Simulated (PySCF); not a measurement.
Fill in the blanks.

C₃H₁₂O₃Si₂.
Cartesian coordinates in Å at the GFN2-xTB level; atoms count from 1:
```xyz
20
C3H12O3Si2 angstrom
C     -2.7259    1.1374   -0.3400
C     -1.4744    0.2895   -0.5390
C     -1.2808   -0.7184    0.5937
Si     0.2805   -1.7821    0.3976
O      1.6187   -0.8678    0.3590
Si     2.5881    0.3739    0.0058
O      1.7412    1.6027   -0.6185
O      3.6788   -0.0453   -1.1269
H     -2.6655    1.6911    0.5948
H     -3.6142    0.5086   -0.3071
H     -2.8406    1.8517   -1.1528
H     -0.6005    0.9402   -0.5887
H     -1.5489   -0.2419   -1.4909
H     -2.1599   -1.3638    0.6524
H     -1.2370   -0.1732    1.5396
H      0.4978   -2.6449    1.5613
H      0.2484   -2.5446   -0.8554
H      3.2072    0.7468    1.2643
H      2.1304    2.1180   -1.3196
H      4.1515   -0.8671   -1.0425
```

```csv
property,level,value
point group of the GFN2-xTB geometry,GFN2-xTB,?
"rotational constants A, B, C of the GFN2-xTB geometry",GFN2-xTB,"2.057, 0.792, 0.615 GHz"
dipole moment,PBE0/pcSseg-1,?
HOMO energy,PBE0/pcSseg-1,?
LUMO energy,PBE0/pcSseg-1,?
13C chemical shifts (computed TMS as zero) by class,GIAO PBE0/pcSseg-1,"23.2 (C3), 21.0 (C1), 20.4 (C2) ppm"
1H chemical shifts (computed TMS as zero) by class,GIAO PBE0/pcSseg-1,?
"isotropic shieldings of nuclei other than C and H, by class",GIAO PBE0/pcSseg-1,?
```

Gas-phase values; electronic properties from PySCF, density fitting. Isolated species at its GFN2-xTB geometry (one conformer only). NMR classes are plain means over equivalent atoms (diastereotopic ones count apart unless rotation or inversion swaps them), as if these changed places fast; in this geometry the members of some classes differ.

(1) What is the dipole moment?

(2) Give the isotropic shieldings of nuclei other than C and H, by class.

(3) The 1H chemical shifts (computed TMS as zero) by class?

(4) Give the point group of the GFN2-xTB geometry.

(5) Give the LUMO energy.

(6) What is the HOMO energy?

## Answers

(1) 0.88 D.

(2) 266 (O5), 280 (O7/O8), 372 (Si4), 414 (Si6) ppm.

(3) 5.20 (H16/H17), 4.55 (H18), 2.08 (H19/H20), 1.92 (H12/H13), 1.11 (H9/H10/H11), 0.63 (H14/H15) ppm.

(4) C1.

(5) 0.87 eV.

(6) -8.07 eV.

The dipole equals about 2.9 × 10⁻³⁰ C·m (1 D = 3.33564 × 10⁻³⁰ C·m). With B = h/(8π²I), that is 505.379 GHz u Å² over I, the principal moments of inertia are 245.7, 638.0 and 822.1 u Å² (most abundant isotopes); the inertial defect Ic − Ia − Ib is -61.6 u Å² (zero for a rigid planar frame, negative otherwise). A dipole of 0.88 D is allowed in C1, and pure rotational transitions are dipole-allowed. The rotational constants make it an asymmetric top with κ = (2B − A − C)/(A − C) = -0.75, nearer the prolate limit (−1).

For the NMR shielding job (PBE0/pcSseg-1), time: 74 s of wall time; peak memory 0.95 GiB. Hardware: an Arm Neoverse N1 with one thread, shared host with 64 logical CPUs at a one-minute load of 63.
